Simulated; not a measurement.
Consider the silylene formation by 1,1-elimination: `N=C([SiH3])CCl` → `N=CCCl` + `[SiH2]`.

Program: an electronic-structure code. Geometries: PBE0-D4/def2-TZVP. ΔE: electronic, gas phase. CCSD(T)/CBS adds triple-zeta CCSD(T) − MP2 to the extrapolated MP2 energy (def2 sets, frozen cores). This one scheme is used for every species. DFT in def2-TZVPP. Each species was taken in one conformer, which may not be the lowest.

```
         species  ωB97X-V energy (Eh)
`N=C([SiH3])CCl`           -884.15982
        `N=CCCl`           -593.50631
        `[SiH2]`           -290.56509
```

(1) Work out ΔE.

Largest T1 diagnostic among the species: 0.014.

## Answers

(1) ΔE = (-593.50631) + (-290.56509) − (-884.15982) = 0.08842 Eh = +55.5 kcal/mol. CCSD(T)/CBS gives +53.5 kcal/mol.

From PBE to PBE0 (25 % exact exchange), in def2-TZVPP and without D4, ΔE moves by +1.5 kcal/mol. In def2-TZVPP, CCSD(T) changes the Hartree–Fock value by +4.7 kcal/mol (the triples alone add +1.5 kcal/mol) and MP2 changes it by +9.6 kcal/mol.

Wall-clock times of runs on species here: CCSD(T)/def2-TZVPP single point (3 runs), 0.35 s to 2.5 min each. They ran on 2 to 4 threads of Arm Neoverse V1 or Arm Neoverse V2 (where recorded). Some shared hosts; development build.
